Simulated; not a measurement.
Cn, configuration [Hg] 5f14 6p5 6d10 7s2 7p1 (a chosen configuration; the ground configuration is not known). Method: scalar-relativistic Kohn-Sham, r2SCAN, spin-polarised, spherical densities, finite nucleus; open shells are filled with parallel spins first (spin-orbit coupling, left out, can overturn this in heavy ions); meta-GGA in the generalised Kohn-Sham scheme; Fermi nuclear charge, rms radius 6.07 fm (estimated from 0.836 A^(1/3) + 0.57 fm); computed with a radial shooting solver on a logarithmic mesh with Libxc functionals. Some entries of the table are withheld. Estimate them.

orbital  occ.  eigenvalue (eV)  r(max) (bohr)  <r> (bohr)
1s up       1        -192345.8       0.005268    0.009808
1s down     1        -192345.7       0.005268    0.009808
2s up       1        -39202.08        0.03428     0.04118
2s down     1        -39202.03        0.03428     0.04118
2p up       3        -29453.71        0.03184     0.04155
2p down     3        -29453.62        0.03184     0.04155
3s up       1        -10525.28        0.09929      0.1075
3s down     1        -10525.23        0.09929      0.1075
3p up       3        -7919.370         0.1079      0.1172
3p down     3        -7919.318         0.1079      0.1172
3d up       5        -6332.301        0.08954      0.1083
3d down     5        -6332.238        0.08954      0.1083
4s up       1        -3015.035         0.2203      0.2294
4s down     1        -3014.922         0.2203      0.2294
4p up       3        -2170.527         0.2465      0.2574
4p down     3        -2170.429         0.2465      0.2574
4d up       5        -1564.172         0.2493      0.2661
4d down     5        -1564.061         0.2494      0.2661
4f up       7        -1001.987         0.2105      0.2528
4f down     7        -1001.876         0.2105      0.2528
5s up       1        -783.6488         0.4402      0.4546
5s down     1        -783.3276         0.4402      0.4546
5p up       3        -504.9278         0.5036      0.5252
5p down     3        -504.6903         0.5037      0.5252
5d up       5        -283.9415         0.5535      0.5921
5d down     5        -283.6841         0.5536      0.5918
6s up       1        -144.7397         0.8734      0.9286
6s down     1        -143.5203         0.8723      0.9275
5f up       7         -81.0636         0.6116      0.7078
5f down     7         -80.6255         0.6113      0.7065
6p up       3         -69.2063          1.058       1.160
6p down     2         -67.9249          1.059       1.163
6d up       5              (1)          1.362       1.659
7s up       1         -12.8083          2.016       2.350
6d down     5              (2)          1.369       1.664
7s down     1         -12.3581          2.006       2.310
7p up       1              (3)          3.094       4.028

Answer. 
(1) 6d up eigenvalue (eV): -13.2907
(2) 6d down eigenvalue (eV): -12.5541
(3) 7p up eigenvalue (eV): -2.3755

Run time: the calculation behind this needed 0.37 s of wall time on one thread (processor not recorded).
